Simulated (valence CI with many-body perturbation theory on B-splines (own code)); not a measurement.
# Questions on Bk34+

Method: configuration interaction combined with many-body perturbation theory (CI+MBPT): three valence electrons over a frozen Dirac-Fock core [Kr] 4d10 4f14, radial functions for each j: 11 s, 11 p, 10 d, 8 f, 5 g, 2 h, with the one-electron correlation potential Σ1 (screened to all orders), the two-electron term Σ2, the three-electron term Σ3, Breit, model QED; selected single and double excitations, second order for the rest, scaled by the run's own slope (own B-spline code, finite nucleus).

No measured spectrum was set against this ion. As an estimate, large intervals hold to a few tenths of a per cent, small ones and those within an open d or f shell to about a per cent. The list stops below the first excitations out of the core.

Levels are named by their leading jj configuration (3d3/2^4 stands for four electrons in 3d with j = 3/2), which in mixed levels can hold well under half, so a name can repeat and another be missing.

Rates and lifetimes use the calculated energies. Strong lines usually hold to 10 to 20 %, long lifetimes can be off by a factor of two.

**Question.** What is the ground level?

**Answer.** (5s^2 5p1/2) J=1/2, composition 100 % 5s²5p ²P°, g = 0.661.

**Question.** What is the ionisation energy?

**Answer.** 1241 eV; NIST lists 1240 ± 60 eV (theoretical).

**Question.** How well does LS coupling describe the low levels?

**Answer.** Among the lowest 7 levels the leading LS term, summed over configurations, holds 77 % on average. For single configurations the figures are 76 % in LS and 99 % in jj coupling. Terms mix most in the J = 1/2 level at 628330 cm⁻¹, where the leading one holds 53 %.

**Question.** Where does the other parity begin?

**Answer.** At (5s 5p1/2^2) J=1/2, 628330 cm⁻¹.

**Question.** Among levels below 1777300 cm⁻¹, which E1 lines absorb most strongly from the ground level?

**Answer.** to (5s 5p1/2 5p3/2) J=3/2 at 6.718 nm, f = 0.760; to (5s 5p1/2 5p3/2) J=1/2 at 6.689 nm, f = 0.608; to (5s 5p1/2^2) J=1/2 at 15.92 nm, f = 0.128.

**Question.** Name the longest-lived excited levels whose lifetime is computed, and their main decay.

**Answer.** (5s^2 5p3/2) J=3/2 at 826750 cm⁻¹ lives 111 ns, mostly by M1 to (5s^2 5p1/2) J=1/2.

Cost: the calculation behind this took 2 min of wall time on one thread of Arm Neoverse V1. The host was shared with other jobs, which can slow a run.
